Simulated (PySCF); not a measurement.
Species: 2-fluoronaphthalene, C10H7F.
Geometry (PBE0-D3(BJ)/def2-SVP, Å), atoms numbered from 1 in this order:
```xyz
18
C10H7F angstrom
F      3.635   -1.633   -0.052
C      2.546   -0.869    0.027
C      2.725    0.519    0.197
C      1.619    1.330    0.281
C      0.307    0.793    0.199
C     -0.849    1.611    0.280
C     -2.107    1.064    0.197
C     -2.264   -0.332    0.029
C     -1.163   -1.153   -0.053
C      0.149   -0.618    0.028
C      1.302   -1.440   -0.056
H      3.739    0.916    0.259
H      1.740    2.408    0.412
H     -0.721    2.689    0.409
H     -2.990    1.704    0.260
H     -3.267   -0.759   -0.036
H     -1.285   -2.231   -0.183
H      1.210   -2.520   -0.186
```

Theory: PySCF, PBE0-D3(BJ)/def2-SVP geometry optimisation, gas phase.

Masses are those of the commonest isotopes; rigid-rotor values at the optimised geometry. 

(1) What are A, B and C (MHz)?

(2) Classify the top.

(3) Is it planar, by Δ = Ic − Ia − Ib?

(4) List the rotational levels J(Ka,Kc) to J = 5 (MHz).

(5) Which types of transition are allowed, and where do some lines up to J = 4 fall?

(6) Estimate the classical rotational partition function at 10 K, 50 K and 500 K.

Results:

(1) Ia = 177.15, Ib = 625.39, Ic = 802.54 u·Å²; 505379 MHz·u·Å²/I gives A = 2853, B = 808.1, C = 629.7 MHz.

(2) An asymmetric top. Ray's parameter κ = (2B − A − C)/(A − C) = -0.840; −1 is the prolate and +1 the oblate limit.

(3) Planar: Δ = Ic − Ia − Ib = 0.00 u·Å². For a rigid frame Δ = −2 Σ m c², so it vanishes when all atoms lie in the ab plane; here none is more than 0.01 Å from it.

(4) Above 0(0,0):
J = 1: 1(0,1) 1438, 1(1,1) 3483, 1(1,0) 3661
J = 2: 2(0,2) 4302, 2(1,2) 6180, 2(1,1) 6715, 2(2,1) 12849, 2(2,0) 12860
J = 3: 3(0,3) 8571, 3(1,3) 10219, 3(1,2) 11289, 3(2,2) 17163, 3(2,1) 17218, 3(3,1) 27839, 3(3,0) 27839
J = 4: 4(0,4) 14213, 4(1,4) 15592, 4(1,3) 17373, 4(2,3) 22905, 4(2,2) 23070, 4(3,2) 33611, 4(3,1) 33614, 4(4,1) 48529, 4(4,0) 48529
J = 5: 5(0,5) 21191, 5(1,5) 22291, 5(1,4) 24954, 5(2,4) 30069, 5(2,3) 30445, 5(3,3) 40834, 5(3,2) 40846, 5(4,2) 55743, 5(4,1) 55743, 5(5,1) 74925, 5(5,0) 74925

(5) The dipole components are |μa| = 1.34 D, |μb| = 0.55 D, |μc| = 0.00 D; the mirror of this Cs structure is the ab plane, so μc vanishes by symmetry and there are no c-type lines. The squared components, which scale the intensities, stand as 1.00 : 0.17 (a : b). Some lines, for components of 0.1 D or more:

```tsv
type	branch	J(Ka,Kc)	MHz	lower level (cm⁻¹)
a	Q	2(1,1) ← 2(1,2)	535	0.206
a	Q	4(1,3) ← 4(1,4)	1781	0.520
a	R	2(1,2) ← 1(1,1)	2697	0.116
b	R	4(0,4) ← 3(1,3)	3995	0.341
a	R	4(2,3) ← 3(2,2)	5743	0.572
a	R	4(3,2) ← 3(3,1)	5772	0.929
a	R	4(3,1) ← 3(3,0)	5775	0.929
a	R	4(1,3) ← 3(1,2)	6084	0.377
b	Q	2(2,1) ← 2(1,2)	6669	0.206
b	Q	4(3,2) ← 4(2,3)	10706	0.764
b	Q	4(4,1) ← 4(3,2)	14918	1.121
b	R	3(3,0) ← 2(2,1)	14990	0.429
b	R	4(3,1) ← 3(2,2)	16452	0.572
```

(6) Point group Cs, symmetry number σ = 1; q = (√π/σ)·√((kT/h)³/(ABC)), k/h = 20836.6 MHz/K: 4420 at 10 K, 49500 at 50 K, 1560000 at 500 K.

No PBE0-D3(BJ)/def2-SVP frequencies stand behind this structure, so it isn't proved a minimum. Zero-point vibration and centrifugal distortion are left out.

The PBE0-D3(BJ)/def2-SVP geometry optimisation behind this (18 atoms in its input) took 89 s (wall time) on one thread (processor not recorded).
